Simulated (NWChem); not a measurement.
System: C$_{2}$H$_{4}$AgCl; SMILES of its parts C=C.[Cl][Ag]

Output (shortened):

```
             Northwest Computational Chemistry Package (NWChem) 7.3.0
             --------------------------------------------------------

 C2V symmetry detected

                             Geometry "geometry" -> ""
                             -------------------------

 Output coordinates in angstroms (scale by  1.889725989 to convert to a.u.)

  No.       Tag          Charge          X              Y              Z
 ---- ---------------- ---------- -------------- -------------- --------------
    1 Ag                  47.0000     0.00000000     0.00000000     0.05412561
    2 Cl                  17.0000     0.00000000     0.00000000    -2.22939339
    3 C                    6.0000     0.00000000     0.69043800     2.18554763
    4 C                    6.0000     0.00000000    -0.69043800     2.18554763
    5 H                    1.0000    -0.93780102     1.26200500     2.28230313
    6 H                    1.0000     0.93780102     1.26200500     2.28230313
    7 H                    1.0000     0.93780102    -1.26200500     2.28230313
    8 H                    1.0000    -0.93780102    -1.26200500     2.28230313

 Effective nuclear repulsion energy (a.u.)     419.0334201328

      Symmetry information
      --------------------

 Group name             C2v
 Group number             16
 Group order               4
 No. of unique centers     4

                                 NWChem DFT Module
                                 -----------------

 Summary of "ao basis" -> "ao basis" (spherical)
 ------------------------------------------------------------------------------
       Tag                 Description            Shells   Functions and Types
 ---------------- ------------------------------  ------  ---------------------
 Ag                         def2-svp                11       31   5s3p2d1f
 Cl                         def2-svp                 8       18   4s3p1d
 C                          def2-svp                 6       14   3s2p1d
 H                          def2-svp                 3        5   2s1p

      Symmetry analysis of basis
      --------------------------

        a1         38
        a2         13
        b1         20
        b2         26

            General Information
            -------------------
          SCF calculation type: DFT
          Wavefunction type:  closed shell.
          No. of atoms     :     8
          No. of electrons :    52
           Alpha electrons :    26
            Beta electrons :    26
          Charge           :     0
          Spin multiplicity:     1
          Use of symmetry is: on ; symmetry adaption is: on
          Maximum number of iterations: 150
          AO basis - number of functions:    97
                     number of shells:    43
          Convergence on energy requested:  1.00D-06
          Convergence on density requested:  1.00D-05
          Convergence on gradient requested:  5.00D-04

              XC Information
              --------------
                         B3LYP Method XC Potential
                     Hartree-Fock (Exact) Exchange  0.200
                        Slater Exchange Functional  0.800 local
                    Becke 1988 Exchange Functional  0.720 non-local
              Lee-Yang-Parr Correlation Functional  0.810
                  VWN I RPA Correlation Functional  0.190 local

             Grid Information
             ----------------
          Grid used for XC integration:  coarse
          Radial quadrature: Mura-Knowles
          Angular quadrature: Lebedev.
          Tag              B.-S. Rad. Rad. Pts. Rad. Cut. Ang. Pts.
          ---              ---------- --------- --------- ---------
          Ag                  1.60      104           9.0       302
          Cl                  1.00       70          12.0       302
          C                   0.70       35          10.0       302
          H                   0.35       35          11.0       302
          Grid pruning is: on
          Number of quadrature shells:   244
          Spatial weights used:  Erf1

      Superposition of Atomic Density Guess
      -------------------------------------

 Sum of atomic energies:        -704.22679628

      Non-variational initial energy
      ------------------------------

 Total energy =    -683.877405
 1-e energy   =   -1409.484039
 2-e energy   =     517.973755
 HOMO         =      -0.409584
 LUMO         =      -0.051266

      Symmetry analysis of molecular orbitals - initial
      -------------------------------------------------

  Numbering of irreducible representations:

     1 a1          2 a2          3 b1          4 b2

  Orbital symmetries:

     1 a1          2 a1          3 b2          4 a1          5 a1
     6 b2          7 b1          8 a1          9 a1         10 b2
    11 b1         12 a1         13 a1         14 b2         15 b1
    16 a1         17 b2         18 a2         19 a1         20 b1
    21 a1         22 a1         23 a2         24 b2         25 b1
    26 a1         27 b2         28 a1         29 b1         30 b2
    31 a1         32 a1         33 b1         34 b2         35 a1
    36 a2

     ---------------------------------------------
      Total Density - Mulliken Population Analysis
     ---------------------------------------------

    Atom       Charge   Shell Charges
 -----------   ------   -------------------------------------------------------
    1 Ag  19    18.97  -0.49  1.67  0.81  0.67  0.12  5.98  0.16  0.07  9.29  0.67  0.00
    2 Cl  17    17.58   2.00  1.99  1.23  0.72  5.94  2.20  3.49  0.01
    3 C    6     6.02   1.99  0.96  0.27  1.83  0.94  0.03
    4 C    6     6.02   1.99  0.96  0.27  1.83  0.94  0.03
    5 H    1     0.85   0.65  0.18  0.02
    6 H    1     0.85   0.65  0.18  0.02
    7 H    1     0.85   0.65  0.18  0.02
    8 H    1     0.85   0.65  0.18  0.02

   convergence    iter        energy       DeltaE   RMS-Dens  Diis-err
 ---------------- ----- ----------------- --------- --------- ---------
 d= 0,ls=0.0,diis     1   -685.5464342616 -8.93D+02  2.59D-02  7.81D-01
 d= 0,ls=0.0,diis     2   -685.0193127291  5.27D-01  1.86D-02  5.35D+00
 d= 0,ls=0.0,diis     3   -685.6725344496 -6.53D-01  2.01D-03  8.31D-03
 d= 0,ls=0.0,diis     4   -685.6727748616 -2.40D-04  1.10D-03  6.35D-03
 d= 0,ls=0.0,diis     5   -685.6736145104 -8.40D-04  2.26D-04  3.50D-04
  Resetting Diis
 d= 0,ls=0.0,diis     6   -685.6736665134 -5.20D-05  3.92D-05  1.54D-05
 d= 0,ls=0.0,diis     7   -685.6736680982 -1.58D-06  2.26D-05  1.58D-06
 d= 0,ls=0.0,diis     8   -685.6736680391  5.91D-08  1.26D-05  2.12D-06
 d= 0,ls=0.0,diis     9   -685.6736683035 -2.64D-07  2.13D-06  5.25D-08

         Total DFT energy =     -685.673668303502
      One electron energy =    -1414.766209519670
           Coulomb energy =      576.190689537088
    Exchange-Corr. energy =      -54.731026751920
 Nuclear repulsion energy =      207.632878431001

 Numeric. integr. density =       51.999999986744

                  Occupations of the irreducible representations
                  ----------------------------------------------

                     irrep           alpha         beta
                     --------     --------     --------
                     a1               13.0         13.0
                     a2                2.0          2.0
                     b1                5.0          5.0
                     b2                6.0          6.0

                       DFT Final Molecular Orbital Analysis
                       ------------------------------------

 Vector   24  Occ=2.000000D+00  E=-2.729374D-01  Symmetry=a1
              MO Center= -6.3D-16,  5.3D-15, -1.3D+00, r^2= 2.6D+00
   Bfn.  Coefficient  Atom+Function         Bfn.  Coefficient  Atom+Function
  ----- ------------  ---------------      ----- ------------  ---------------
    44      0.473783  2 Cl pz                17     -0.426889  1 Ag d  0
     4      0.424029  1 Ag s                 41      0.355158  2 Cl pz
     2     -0.239475  1 Ag s                 38      0.208899  2 Cl pz
     1      0.112999  1 Ag s                  3     -0.105102  1 Ag s
     8      0.100285  1 Ag pz                 5      0.090319  1 Ag s

 Vector   25  Occ=2.000000D+00  E=-2.500594D-01  Symmetry=b2
              MO Center=  1.4D-16, -2.5D-15, -1.9D+00, r^2= 2.0D+00
   Bfn.  Coefficient  Atom+Function         Bfn.  Coefficient  Atom+Function
  ----- ------------  ---------------      ----- ------------  ---------------
    43      0.615997  2 Cl py                40      0.449617  2 Cl py
    37      0.263058  2 Cl py                16      0.210501  1 Ag d -1
    52      0.193410  3 C  s                 66     -0.193410  4 C  s
    13      0.117825  1 Ag py                58     -0.072736  3 C  pz
    72      0.072736  4 C  pz                 7     -0.064067  1 Ag py

[...]

                         DFT ENERGY GRADIENTS

    atom               coordinates                        gradient
                 x          y          z           x          y          z
   1 Ag      0.000000   0.000000   0.102283    0.000000   0.000000   0.005371
   2 Cl      0.000000   0.000000  -4.212943    0.000000   0.000000   0.004381
   3 C       0.000000   1.304739   4.130086    0.000000   0.006390  -0.006249
   4 C       0.000000  -1.304739   4.130086    0.000000  -0.006390  -0.006249
   5 H      -1.772187   2.384844   4.312928   -0.004523   0.002900   0.000686
   6 H       1.772187   2.384844   4.312928    0.004523   0.002900   0.000686
   7 H       1.772187  -2.384844   4.312928    0.004523  -0.002900   0.000686
   8 H      -1.772187  -2.384844   4.312928   -0.004523  -0.002900   0.000686
```

Level: B3LYP/def2-SVP with def2 effective core potentials on Ag. The geometry was optimised at PBE-D3(BJ)/def2-SVP. B3LYP is NWChem's, with the RPA form of VWN correlation. def2 effective core potentials on Ag; no spin-orbit coupling.

Question: Write an input that gives this output.

Answer: This is not unique; one that fits is the input that was run:
```
start job
memory heap 200 mb stack 900 mb global 1100 mb
geometry units angstroms noautoz
  Ag     0.000270    -0.087072     0.000000
  Cl     0.000284     2.196447     0.000000
  C     -0.000089    -2.218494     0.690438
  C     -0.000089    -2.218494    -0.690438
  H     -0.937887    -2.314966     1.262041
  H      0.937715    -2.315533     1.261969
  H      0.937715    -2.315533    -1.261969
  H     -0.937887    -2.314966    -1.262041
end
basis spherical
  * library def2-svp
end
ecp
  Ag library def2-ecp
end
dft
  xc b3lyp
  grid coarse
  iterations 150
  mulliken
end
task dft gradient
```
